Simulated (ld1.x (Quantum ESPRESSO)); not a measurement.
## Building the TM potential for terbium (Tb) (LDA (PZ), scalar-relativistic).

ld1.x (Quantum ESPRESSO) 7.5 was run on this input:

```
&input
   title='Tb', zed=65., rel=1, dft='PZ', iswitch=3,
   config='[Xe] 4f9 5d0 6s0 6p0',
   nld=4, rlderiv=3.60, eminld=-3.0, emaxld=5.0, deld=0.02
 /
 &inputp
   pseudotype=2, tm=.true., lloc=0,
   nlcc=.false.,
   file_pseudopw='Tb.UPF', file_wfcaegen='ae.wfc', file_wfcncgen='nc.wfc', file_beta='beta', file_chi='chi'
 /
4
6P  2  1   0.00   0.00  2.90  2.90  0.0
5D  3  2   0.00   0.00  2.35  2.35  0.0
4F  4  3   9.00   0.00  1.20  1.20  0.0
6S  1  0   0.00   0.00  3.30  3.30  0.0
 &test
   configts(1)='4f9 5d0 6s0 6p0'
 /
```

Command:

```bash
ld1.x < Tb.in > Tb.out
```

The program printed (shortened: banner, matrices, multipoles, cross overlaps and the repeated all-electron block are left out):

```
[... start of the log left out ...]
     s(2P/2P) =  1.000000  <r> =   0.0809  <r2> =    0.0080  r(max) =   0.0632
     s(3S/3S) =  1.000000  <r> =   0.2396  <r2> =    0.0656  r(max) =   0.2205
     s(3P/3P) =  1.000000  <r> =   0.2383  <r2> =    0.0658  r(max) =   0.2150
     s(4S/4S) =  1.000000  <r> =   0.5418  <r2> =    0.3315  r(max) =   0.5031
     s(4P/4P) =  1.000000  <r> =   0.5741  <r2> =    0.3751  r(max) =   0.5289
     s(3D/3D) =  1.000000  <r> =   0.2166  <r2> =    0.0551  r(max) =   0.1761
     s(5S/5S) =  1.000000  <r> =   1.3241  <r2> =    1.9745  r(max) =   1.1772
     s(5P/5P) =  1.000000  <r> =   1.5610  <r2> =    2.7689  r(max) =   1.3507
     s(4D/4D) =  1.000000  <r> =   0.6243  <r2> =    0.4527  r(max) =   0.5491
     s(4F/4F) =  1.000000  <r> =   0.8922  <r2> =    1.0794  r(max) =   0.5561
     s(5D/5D) =  1.000000  <r> =   2.4534  <r2> =    7.0324  r(max) =   1.9652
     s(6S/6S) =  1.000000  <r> =   3.3783  <r2> =   12.7682  r(max) =   3.0438
     s(6P/6P) =  1.000000  <r> =   4.1875  <r2> =   19.6952  r(max) =   3.7645

     ------------------------ End of All-electron run ------------------------

     --------------------- Generating NC pseudopotential ---------------------

      Generating local pot.: lloc=0, matching radius rcloc =   3.3000

      Wfc   6P  rcut= 2.932  Using Troullier-Martins method

      Wfc   5D  rcut= 2.341  Using Troullier-Martins method

      Wfc   4F  rcut= 1.192  Using Troullier-Martins method

     ------------------- End of pseudopotential generation -------------------

     Computing logarithmic derivative in   3.60342

 %%%%%%%%%%%%%%%%%%%%%%%%%%%%%%%%%%%%%%%%%%%%%%%%%%%%%%%%%%%%%%%%%%%%%%%%%%%%%%
     Error in routine run_pseudo (1):
     Errors in PS-KS equation
 %%%%%%%%%%%%%%%%%%%%%%%%%%%%%%%%%%%%%%%%%%%%%%%%%%%%%%%%%%%%%%%%%%%%%%%%%%%%%%

     stopping ...
```

The run stopped because the pseudo-atom solver did not find the valence states with the expected number of nodes, which is the usual sign of a ghost state.

The run took about 0.43 s on one core of a shared server CPU.
